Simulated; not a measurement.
Reactions of C₂H₉BO₂Si (`COB(C)O[SiH3]`).

Computed with an electronic-structure code on PBE0-D4/def2-TZVP structures; ΔE is electronic, products minus reactants. CCSD(T)/CBS adds triple-zeta CCSD(T) − MP2 to the extrapolated MP2 energy (def2 sets, frozen cores). This one scheme is used for every species. Functionals use def2-TZVPP. def2 core potentials past Kr. For Ga, Hf, Mg, Se outer-core shells are correlated without core-valence functions, which leaves a few kJ/mol of doubt a bond. Scalar relativity is left out up to krypton. Each species was taken in one conformer, which may not be the lowest.

| reaction | MP2/CBS(def2) (kJ/mol) | PBE-D4 (kJ/mol) | ωB97M-V (kJ/mol) | HF/CBS(def2) (kJ/mol) | CCSD(T)/CBS(def2) (kJ/mol) |
| --- | --- | --- | --- | --- | --- |
| `COB(C)O[SiH3]` + `P[SeH]` → `COB(C)[SeH]` + `[SiH3]OP` | 89 | 97 | 95 | 100 | 92 |
| `COB(C)O[SiH3]` + `C[O][Ga]([SH])[O]C` → `COB(C)OC` + `C[O][Ga]([SH])[O][SiH3]` | -18 | -15 | -19 | -23 | -19 |
| `COB(C)O[SiH3]` + `[F][Mg][SH]` → `COB(C)F` + `[SiH3][O][Mg][SH]` | 10 | 17 | 12 | 3 | 9 |
| `COB(C)O[SiH3]` + `[F][Hf]([Cl])([Cl])[Cl]` → `COB(F)O[SiH3]` + `[CH3][Hf]([Cl])([Cl])[Cl]` | 76 | 86 | 79 | 65 | 75 |
| `COB(C)O[SiH3]` + `COB(O)S` → `COB(C)S` + `COB(O)O[SiH3]` | 5 | 7 | 7 | 5 | 5 |
| `COB(C)O[SiH3]` + `COB(S)O[SiH3]` → `CB(O[SiH3])O[SiH3]` + `COB(S)OC` | 7 | 8 | 7 | 7 | 8 |
| `COB(C)O[SiH3]` + `N=CO` → `COB(O)O[SiH3]` + `CC=N` | -88 | -71 | -83 | -99 | -89 |
| `COB(C)O[SiH3]` + `CB(N)CCl` → `COB(N)O[SiH3]` + `CB(C)CCl` | 40 | 44 | 41 | 33 | 41 |
| `COB(C)O[SiH3]` + `[CH2]1[NH][AlH]1` → `[SiH3][N]1[CH2][AlH]1` + `COB(C)O` | 15 | 12 | 16 | 24 | 18 |
| `COB(C)O[SiH3]` + `OC(O)(S)S` → `COB(S)O[SiH3]` + `CC(O)(O)S` | -85 | -78 | -82 | -92 | -84 |

Largest T1 diagnostic: 0.015, for `[CH2]1[NH][AlH]1`.

Wall times of runs on species here (4 to 15 atoms): PBE-D4/def2-TZVPP single point (29 runs), 0.5 to 15 s each on 2 to 4 threads, plus one NVIDIA H100 GPU for 9 of the runs; PBE0-D4/def2-TZVP vibrational analysis (16 runs), 8 s to 3.4 min each on 2 to 4 threads. They ran on various AMD EPYC, Arm Neoverse and Intel Xeon processors (where recorded). Some hosts and some GPUs were shared with other jobs. The program was a development build.
